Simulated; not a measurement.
Start from `O=C=[N][Ge]([Cl])([Cl])[Cl]` and change one atom or group to get `[F][Ge]([Cl])([Cl])[Cl]`.

PBE0-D4/def2-TZVP geometries, multiplicity 1. Each molecule was computed in one conformer, which needn't be the lowest.

Scalar relativity is left out up to krypton.

```tsv
property	`O=C=[N][Ge]([Cl])([Cl])[Cl]`
size of the dipole moment (ωB97M-V/def2-TZVPP) / D	0.63
LUMO energy (PBE0/def2-TZVPP) / eV	-1.99
LUMO energy (PBE/def2-TZVPP) / eV	-2.98
HOMO–LUMO gap (B3LYP/def2-TZVPP) / eV	6.78
HOMO energy (PBE/def2-TZVPP) / eV	-7.92
HOMO energy (B3LYP/def2-TZVPP) / eV	-9.09
```

Task: Give the same properties after the change, and the shifts. (An estimate is asked.)

Result: The calculation gave: 
```
                                          property  `[F][Ge]([Cl])([Cl])[Cl]`  shift
size of the dipole moment (ωB97M-V/def2-TZVPP) / D                       0.93   0.30
                LUMO energy (PBE0/def2-TZVPP) / eV                      -2.05  -0.06
                 LUMO energy (PBE/def2-TZVPP) / eV                      -3.06  -0.08
             HOMO–LUMO gap (B3LYP/def2-TZVPP) / eV                       7.13   0.35
                 HOMO energy (PBE/def2-TZVPP) / eV                      -8.34  -0.42
               HOMO energy (B3LYP/def2-TZVPP) / eV                      -9.51  -0.42
```

With PBE0 the HOMO falls by 0.46 eV and the LUMO falls by 0.06 eV, so the gap widens by about 0.40 eV. PBE moves the HOMO by -0.42 eV and ωB97M-V by -0.48 eV. Dipoles are sizes alone; their direction can turn.

B3LYP here is the variant with VWN-RPA as its local correlation; programs differ in this.

Positive LUMOs are unbound, so they and the gaps depend on the basis.

Wall times of runs on species here (5 to 7 atoms): PBE0-D4/def2-TZVPP single point (2 runs), 3.4 to 7 s each; B97M-V/def2-TZVPP single point (2 runs), 7.5 to 12 s each; wB97M-V/def2-TZVPP single point (2 runs), 11 to 20 s each; PBE0-D4/def2-TZVP relaxation (2 runs), 22 to 52 s each; PBE0-D4/def2-TZVP vibrational analysis (2 runs), 90 s to 4.3 min each. They ran on 4 threads of Arm Neoverse V1 or Arm Neoverse V2. The hosts were shared, so the times are rough. The program was a development build.
